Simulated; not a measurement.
Two isomers of C2H10N2Si: A = `CNC(N)[SiH3]`, B = `CC(N)[SiH2]N`.

Program: an electronic-structure code. Geometries: PBE0-D4/def2-TZVP. ΔE: electronic, gas phase. CCSD(T)/CBS adds triple-zeta CCSD(T) − MP2 to the extrapolated MP2 energy (def2 sets, frozen cores). DFT in def2-TZVPP. B3LYP here is the variant with VWN-RPA as its local correlation; programs differ in this. One conformer a species, not always the lowest.

A:

Z-matrix (Å, degrees):
```
C
N 1 1.448
H 1 1.091 2 109.5
H 1 1.101 2 114.7 3 121.6
H 1 1.094 2 109.2 3 -117.5
C 2 1.462 1 114.6 3 -178.7
H 2 1.014 1 110.4 3 -53.0
Si 6 1.908 2 115.2 1 77.9
N 6 1.444 2 113.8 1 -158.5
H 6 1.097 2 105.8 1 -40.7
H 8 1.489 6 110.9 2 -42.8
H 8 1.492 6 107.0 2 74.7
H 8 1.486 6 112.8 2 -165.1
H 9 1.013 6 111.2 2 -68.4
H 9 1.015 6 110.0 2 50.2
```

B:

```xyz
15

C    -1.1724   -1.5242   -0.0237
C    -0.1431   -0.5267    0.4772
N     1.2037   -0.9789    0.1231
Si   -0.3553    1.1551   -0.3516
N     1.0854    2.0873   -0.1613
H    -1.0861   -1.6614   -1.1046
H    -1.0343   -2.5030    0.4495
H    -2.1902   -1.1941    0.2012
H    -0.2806   -0.4055    1.5652
H     1.3718   -1.9167    0.4716
H     1.8963   -0.3713    0.5442
H    -1.4525    1.9303    0.2947
H    -0.7078    0.9079   -1.7810
H     1.0093    3.0588    0.0900
H     1.8558    1.9423   -0.7945
```

Problem. Which is lower in electronic energy at CCSD(T)/CBS, and by how much? (An estimate is asked.)

Solution. The calculation gave: B, by 148.9 kJ/mol.

Problem. Give E(B) − E(A) in kJ/mol with CCSD/def2-TZVPP, B3LYP-D4, ωB97M-V, r2SCAN-D4, PBE-D4, B2PLYP, CCSD(T)/def2-TZVPP. (An estimate is asked.)

Solution. Computed: CCSD/def2-TZVPP -146.4, B3LYP-D4 -140.5, ωB97M-V -146.5, r2SCAN-D4 -143.6, PBE-D4 -131.8, B2PLYP -145.2, CCSD(T)/def2-TZVPP -144.4. None reverses the order clearly.

Largest T1 diagnostic: 0.011.

From PBE to PBE0 (25 % exact exchange), in def2-TZVPP and without D4, E(B) − E(A) moves by −7.1 kJ/mol.

Wall times of runs on species here (15 atoms): PBE-D4/def2-TZVPP single point (2 runs), 2.8 to 3.8 s each; PBE0-D4/def2-TZVPP single point (2 runs), 3.2 to 4.1 s each; r2SCAN-D4/def2-TZVPP single point (2 runs), 5.5 to 7 s each; wB97M-V/def2-TZVPP single point (2 runs), 13 to 17 s each; PBE0-D4/def2-TZVP relaxation (2 runs), 36 to 40 s each; CCSD(T)/def2-TZVPP single point (2 runs), 12 to 17 min each. They ran on 4 threads of Arm Neoverse V1 or Arm Neoverse V2. The hosts were shared, so the times are rough. The program was a development build.
